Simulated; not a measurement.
The numbers below are computed, except where a source is named.
Correlation energies from several functionals, in hartree. Species: Au [Xe] 4f14 5d10 6s1; Cs54+ 1s1. Level of theory: non-relativistic Kohn-Sham, exchange-only LDA, spin-polarised, spherical densities, point nucleus (a radial shooting solver on a logarithmic mesh with Libxc functionals). Every spin shell is full or empty, so the densities are truly spherical. Functionals are evaluated on that one density, not self-consistently.

functional       Au       Cs54+
PW92        -8.2009   -0.074538
VWN5        -8.2346   -0.074452
PZ          -8.2070   -0.075507
PBE         -4.8286  -0.0059979
PBEsol      -5.4058  -0.0086032
LYP         -4.2821           0
P86         -5.4250   -0.062363
PW91        -5.1786   -0.012027
AM05        -7.7257   -0.064935
TPSS        -4.8253           0
revTPSS     -4.8668           0
SCAN        -4.8733           0
Tao-Mo      -4.7199           0

Of two timed runs behind this, the shorter needed 0.07 s of wall time and the longer 0.44 s, on one thread (processor not recorded).
